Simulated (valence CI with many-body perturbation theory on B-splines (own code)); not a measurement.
Results of a calculation; reference values are marked as such.
**A CI+MBPT run for Rn²³⁺**

The program does CI of the valence electrons with many-body perturbation theory for a frozen closed Dirac-Fock core.

Command, and the settings that its task file holds:

```sh
python run_cv.py task.json out
```

```
atom Rn  Z=86  mass_number=222  rms_radius_fm=5.6915
core [Kr] 4d10 4f14
valence 5s2 6p1
avg = 1
basis = S
breit = 1
cap = 10000
capref = 1200
cscale = 1
de = 0.0
dress = 0
eps = 2e-08
extrap = 1
h = 0.27
hh = 1
l2 = 3
lcore = 6
maxit = 60
n2 = 5
natural = 1
nlev = 21
nno = [3, 3, 3, 2, 1]
nroot = 26
nsp = [3, 3, 2, 1, 0]
pt2 = 1
qed = 1
rpa = 1
s1 = 1
s2 = 1
s3 = 1
screen = 1
tol = 2e-05
whole = 1
```

What became of the run, and why?

It gave no result: the start configuration must fill the lowest shells above the core. The program said: "6p is not the lowest shell of its kind above the core".

The run behind this lasted 0.7 s of wall time on one thread of AMD EPYC 7R43 (Zen 3). The host was shared, so the time is rough.
